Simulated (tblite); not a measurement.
Species: C₆H₁₁N.
Structure used (GFN2-xTB), in Å, numbered top down from 1:
```
atom  x, y, z in Å
C1     2.1022    0.5706    0.7288
N2     0.9693    1.0590   -0.0329
C3    -0.0953    0.0987   -0.2125
C4     0.2767   -1.1266   -1.0385
C5    -1.0293    0.0260    0.9605
C6    -2.2610   -0.4125    0.2380
C7    -1.4557    0.7305   -0.2898
H8     2.7731    1.4062    0.9252
H9     1.7377    0.1842    1.6795
H10    2.6732   -0.2237    0.2282
H11    1.2836    1.4026   -0.9359
H12    0.9008   -0.8187   -1.8772
H13   -0.5972   -1.6274   -1.4401
H14    0.8365   -1.8376   -0.4335
H15   -0.8994    0.3612    1.9676
H16   -2.2810   -1.3617   -0.2814
H17   -3.2108   -0.1679    0.6986
H18   -1.7322    1.7432   -0.4915
```

Computed values, GFN2-xTB/tblite, gas phase, harmonic and unscaled. Against measured fundamentals such values can be off by several per cent, at times by over 20. One conformer, not necessarily the lowest.

Harmonic wavenumbers (cm⁻¹): 66.3, 90.8, 192.0, 212.9, 303.7, 325.0, 402.8, 467.3, 511.8, 690.4, 763.7, 782.4, 839.2, 917.7, 934.6, 948.3, 952.1, 1008.5, 1030.4, 1051.4, 1083.8, 1092.3, 1111.4, 1130.7, 1136.2, 1166.4, 1208.6, 1330.9, 1372.6, 1401.1, 1412.5, 1424.5, 1485.8, 1487.3, 1496.7, 1504.1, 1514.1, 2873.6, 3008.1, 3009.4, 3019.5, 3022.3, 3036.5, 3052.8, 3066.9, 3163.7, 3176.8, 3352.0.

A = 5083, B = 2083, C = 1807 MHz; mass 97.089 u (most abundant isotopes); point group C1, symmetry number 1.

Task: Zero-point energy?

Result: Half the sum of the wavenumbers: 34316 cm⁻¹ = 98.11 kcal/mol.

Task: Entropy at 298.15 K, 1 bar (ideal gas, RRHO, classical rotation)?

Result: Translation 39.66, rotation 27.22, vibration 19.37: S = 86.2 cal/(mol K).

Task: And Cp and H(298.15 K) − H(0)?

Result: Cp = 31.23 cal/(mol K), of which vibrations give 23.28 (their classical limit is 48 R = 95.4); H(298.15 K) − H(0) = 5.57 kcal/mol without the zero-point energy, 3.20 from vibrations.

Task: Which modes carry the vibrational entropy at 298.15 K?

Result: 66.3 cm⁻¹: 4.26; 90.8 cm⁻¹: 3.64; 192.0 cm⁻¹: 2.21; 212.9 cm⁻¹: 2.02; 303.7 cm⁻¹: 1.40; 325.0 cm⁻¹: 1.28 cal/(mol K); the other 42 give 4.55 together.

Task: Blend soft modes into free rotors: weight 1/[1 + (100 cm⁻¹/ν̃)⁴] for the oscillator and the rest for a rotor with moment μB/(μ + B), μ = h/(8π²ν), B = 10⁻⁴⁴ kg m². What vibrational entropy results?

Result: 18.13 cal/(mol K) in place of 19.37, which changes −T·S at 298.15 K by +0.37 kcal/mol.

Hindered rotation and anharmonicity are outside this model. Other conformers, if any are populated, would add a mixing term that is left out. The structure is chiral; the term R ln 2 for an equal mix with its mirror image is left out.

Time: 0.52 s of wall time. Hardware: an Arm Neoverse V1 with one thread, shared host with 64 logical CPUs at a one-minute load of 32. The figure is for the frequency step alone.
